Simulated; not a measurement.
Polarisabilities and homonuclear dispersion coefficients (atomic units). Calculated with a radial shooting solver on a logarithmic mesh with Libxc functionals: scalar-relativistic Kohn-Sham, LDA (Slater exchange, VWN5 correlation), spin-unpolarised, spherical densities, finite nucleus; Fermi nuclear charge, rms radius of each element as measured or else 0.836 A^(1/3) + 0.57 fm. Response by self-consistent Sternheimer equations with the Hartree and adiabatic LDA kernel, the relativistic mass of each level held fixed and spin-orbit coupling left out. For heavy and open-shell atoms this level of theory can miss by tens of per cent. "Uncoupled" leaves out the induced potential. Quadrupole and octupole values are given only where no p, d or f shell is open.

species,configuration,alpha1 (bohr^3),"alpha1, uncoupled",alpha2 (bohr^5),alpha3 (bohr^7),C6,C8,recommended alpha1
Rh,[Kr] 4d8 5s1,53.21,91.44,-,-,471.9,-,66 +/- 10
As3+,[Ar] 3d10 4s2,6.521,11.13,14.04,56.62,20.29,274.1,-
No2+,[Rn] 5f14,8.687,21.04,21.76,250.5,61.88,841.4,-
Tm,[Xe] 4f13 6s2,129.5,244.1,-,-,1778,-,144 +/- 15
Au2+,[Xe] 4f14 5d9,8.906,14.65,-,-,58.79,-,-

Recommended values: Schwerdtfeger and Nagle, table of static dipole polarisabilities (2023 update), measured or computed.

Beside tabulated values, note that spin-unpolarised runs miss the spin-polarisation part of the exchange energy of open shells.

Cost: 5 timed runs behind this needed 0.42 to 4.1 s of wall time each (median 0.92 s), on one thread (processor not recorded).
